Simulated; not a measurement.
Spin states of [BeH2]+, started from a rough parent molecule geometry. Each multiplicity (2, 4) was relaxed separately, from its own PBE0/def2-TZVP geometry; that of the doublet:

```xyz
3

Be    -0.5327    -0.4691    -0.0702
H      0.6400    -0.2884     0.6940
H     -0.1073     0.7575    -0.6238
```

Charge 1. Energies are electronic, without zero-point terms. Only these multiplicities were tried. The multiplicity alone is fixed; the spatial state is the one that the search reached.

Results with CCSD(T)/def2-TZVP (unrestricted):

```tsv
state	ΔE (kcal/mol)	<S²> of the reference	point group	bonding	Hessian
doublet	0.0	0.79	C2v	same bonds, bent, 90°	minimum
quartet	84.3	3.75	C2v	complex of Be + H + H (closest contact Be···H 3.1 Å, total charge +1)	minimum of the loosely bound pieces
```

- doublet: distances Be1–H2 1.426 Å, Be1–H3 1.426 Å; angles at Be1 90°. This is a local minimum, and ΔE is measured from it; Be⁺ bound to an intact H₂, not computed here, is a lower doublet.
- quartet: Shortest distance (Å): Be1···H2 3.12.

quartet: Which piece holds the charge and spin is not read from the run.
quartet: Distances between the pieces and their soft modes are only loosely converged.
